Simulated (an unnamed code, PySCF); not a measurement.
C₃H₇O₂, charge -1, singlet, at a GFN2-xTB geometry (a state made from the parent by changing its charge). Base run: CASSCF(2,2)/6-31G in PySCF.

The PySCF input:
```python
from pyscf import gto, scf, mcscf
import numpy

mol = gto.M(
    atom='''
C     1.97628849    0.38285063    0.07202728
O     1.18116538   -0.60116278   -0.51467359
C    -0.19295571   -0.21510884   -0.66658142
C    -1.03185240    0.04360216    0.63937641
O    -2.29538481    0.23835527    0.39959092
H     1.88960143    1.34006245   -0.46507312
H     1.71507082    0.55678391    1.12247202
H     3.01058679    0.03149033    0.01405842
H    -0.65575453   -1.04622271   -1.20329190
H    -0.24720772    0.68298554   -1.30235217
H    -0.79532470   -0.85559656    1.31586402
H    -0.51209874    0.92489343    1.17005063
''',
    basis='6-31g',
    charge=-1,
    verbose=4,
)

mf = scf.RHF(mol)
mf.kernel()
mc = mcscf.CASSCF(mf, 2, 2)
mc.fix_spin_(ss=0.0)
mc.kernel()
occ = numpy.linalg.eigvalsh(mc.fcisolver.make_rdm1(mc.ci, mc.ncas, mc.nelecas))[::-1]
ss = mc.fcisolver.spin_square(mc.ci, mc.ncas, mc.nelecas)[0]
print('natural occupations', occ.round(4), ' <S^2>', round(ss, 4))
```

Programs used: unnamed code, PySCF; a row that names a program was run with it.

The base run was repeated with changes; each row names its change, and settings that it needs were set with it.

```tsv
change	ΔE vs base (kcal/mol)	natural occupations	<S^2> of the state	outcome
base	0.000	1.98 0.02	0.00	converged
solver = newton	0.000	1.98 0.02	0.00	converged
orbitals = fixed (CASCI); correction = SC-NEVPT2	-316.9	2.00 0.00	0.00	converged
state_average = 2 states	25.21	-	-	converged
code = unnamed; correction = SC-NEVPT2, all electrons	-317.7	-	-	converged
conv_tol = 1e-5	11.66	2.00 0.00	0.00	converged
code = unnamed	0.017	-	-	converged
start = MP2 natural orbitals	-1.52	1.98 0.02	0.00	converged
orbitals = fixed (CASCI)	11.66	2.00 0.00	0.00	converged
active space = 8 electrons, 6 orbitals	-	-	-	not converged
active space = 6 electrons, 7 orbitals	-46.93	1.98 1.98 1.97 0.02 0.02 0.02 0.00	0.00	converged
```

Active orbitals are taken around the Fermi level unless the row says otherwise; CASSCF can end in different local minima, and two programs can end on different orbitals. State-averaged rows give the lowest state.
